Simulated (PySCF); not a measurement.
One of the candidates below gave these computed data.

All candidates are C8H11N.

| technique | computed result |
| --- | --- |
| Dipole | 4.40 D [B3LYP/def2-SVPD] |
| UV, strongest line | among the 10 lowest singlet transitions: S8 at 8.41 eV (147 nm, f = 0.013) [TDDFT B3LYP/def2-SVPD] |
| Valence photoelectron | vertical ionisation energy: 10.43 eV [ΔSCF B3LYP/def2-SVPD] |
| 1H NMR | chemical shifts (computed TMS as zero) by class: 1.90 (1 H), 1.85 (1 H), 1.80 (1 H), 1.73 (1 H), 1.63 (1 H), 1.35 (1 H), 1.26 (1 H), 1.14 (1 H), 1.13 (1 H), 1.06 (1 H), 0.88 (1 H) ppm [GIAO HF/pcSseg-1] |
| XPS | C1s 290.6, C1s 290.6, C1s 290.7, C1s 290.8, C1s 290.9, C1s 290.9, C1s 291.8, C1s 291.9, N1s 404.6 eV [ΔSCF SCAN, pcX-2 on the ionised atom, pcseg-1 elsewhere, spin-free X2C] |
| Rotational structure | rotational constants A, B, C: 3.009, 1.431, 1.337 GHz [PBE0-D3(BJ)/def2-SVP] |
| 13C NMR | chemical shifts (computed TMS as zero) by class: 133.1 (1 C), 35.8 (1 C), 35.4 (1 C), 33.5 (1 C), 32.5 (1 C), 27.0 (1 C), 24.5 (1 C), 22.5 (1 C) ppm [GIAO HF/pcSseg-1] |
| Polarisability | 89.9 au [B3LYP/def2-SVPD] |
| UV, first state | lowest singlet excitation: 7.44 eV (167 nm, f = 0.002) [TDDFT B3LYP/def2-SVPD] |
| NMR, other nuclei | isotropic shieldings of nuclei other than C and H, by class: -45 (1 N) ppm [GIAO HF/pcSseg-1] |

The electronic properties come from PySCF, for the isolated species, density fitting. Levels stand in brackets. Geometry: PBE0-D3(BJ)/def2-SVP; no solvent, vibrations or thermal averaging. Each NMR value is the plain mean over a class of atoms that symmetry, rotation or inversion makes alike.

Question: Which candidate is it?
A. `N#C[C@@H]1C[C@@H]2CC[C@H]1C2`
B. `Cc1ccc(CN)cc1`
C. `CCc1ccccc1N`

Answer: A. It is `N#C[C@@H]1C[C@@H]2CC[C@H]1C2`. Numbering: `[N:1]#[C:2][C@@H:3]1[CH2:4][C@@H:5]2[CH2:6][CH2:7][C@H:8]1[CH2:9]2`. Its formula, C8H11N, gives 4 degrees of unsaturation: 2 rings and 2 π bonds in the structure found. 8 carbons fall into 8 classes; from least to most shielded: nitrile carbon [C2] (133.1 ppm), sp3 carbon at a ring junction [C8] (35.8 ppm), ring CH2 carbon [C9] (35.4 ppm), ring CH2 carbon [C4] (33.5 ppm), sp3 carbon at a ring junction [C5] (32.5 ppm), ring CH2 carbon [C6] (27.0 ppm), sp3 carbon next to a nitrile [C3] (24.5 ppm), ring CH2 carbon [C7] (22.5 ppm). Hydrogen classes from least to most shielded: 1 H on an sp3 carbon next to a nitrile, C3 (1.90 ppm), 1 H on an sp3 carbon at a ring junction, C8 (1.85 ppm), 1 H on a ring CH2 carbon, C7 (1.80 ppm), 1 H on an sp3 carbon at a ring junction, C5 (1.73 ppm), 1 H on a ring CH2 carbon, C4 (1.63 ppm), 1 H on a ring CH2 carbon, C6 (1.35 ppm), 1 H on a ring CH2 carbon, C7 (1.26 ppm), 1 H on a ring CH2 carbon, C4 (1.14 ppm), 1 H on a ring CH2 carbon, C6 (1.13 ppm), 1 H on a ring CH2 carbon, C9 (1.06 ppm), 1 H on a ring CH2 carbon, C9 (0.88 ppm). The other shieldings belong to: -45 ppm, nitrile nitrogen [N1]. The core levels belong to: C1s 290.6 eV, ring CH2 carbon [C7]; C1s 290.6 eV, ring CH2 carbon [C6]; C1s 290.7 eV, ring CH2 carbon [C9]; C1s 290.8 eV, sp3 carbon at a ring junction [C5]; C1s 290.9 eV, ring CH2 carbon [C4]; C1s 290.9 eV, sp3 carbon at a ring junction [C8]; C1s 291.8 eV, sp3 carbon next to a nitrile [C3]; C1s 291.9 eV, nitrile carbon [C2]; N1s 404.6 eV, nitrile nitrogen [N1]. The optimised geometry has point group C1 and is an asymmetric top.

The others, at the same levels:
- `Cc1ccc(CN)cc1` fails: its computed core binding energies are C1s 289.9, C1s 290.0 (×2), C1s 290.0 (×2), C1s 290.1, C1s 290.7, C1s 291.3, N1s 404.7 eV, rotational constant A is 4.411 GHz (against 3.009 GHz) and smallest rotational constant is 0.830 GHz (against 1.337 GHz).
- `CCc1ccccc1N` fails: its computed lowest singlet excitation is 4.70 eV (264 nm, f = 0.050) (against 7.44 eV), vertical ionisation energy is 7.60 eV (against 10.43 eV) and strongest line among the 10 lowest singlet transitions is S9 at 6.57 eV (189 nm, f = 0.332) (against S8 at 8.41 eV).

Each candidate is one conformer, not necessarily the lowest. Dipoles, sizes and rotational constants follow the conformer. The torsions of the flexible species, by atom-mapped SMILES:
- `[CH3:1][c:2]1[cH:3][cH:4][c:5]([CH2:6][NH2:7])[cH:8][cH:9]1`: C4–C5–C6–N7 -88°, H–N7–C6–C5 -57°, H–N7–C6–C5 58°
- `[CH3:1][CH2:2][c:3]1[cH:4][cH:5][cH:6][cH:7][c:8]1[NH2:9]`: C1–C2–C3–C4 -98°, H–N9–C8–C7 18°, H–N9–C8–C7 155°

The conformers of `N#C[C@@H]1C[C@@H]2CC[C@H]1C2` aren't listed.

Run times: 7 timed runs behind this (inputs of 20 atoms) took 18 s to 8.1 min of wall time each (median 3.1 min), on one thread (processor not recorded). For example: HF/pcSseg-1 NMR shielding, 18 s; PBE0-D3(BJ)/def2-SVP geometry optimisation (2 runs), 66 s each; TDDFT B3LYP/def2-SVPD (2 runs), 6.5 to 8.1 min each. Each time covers all that its run computed.
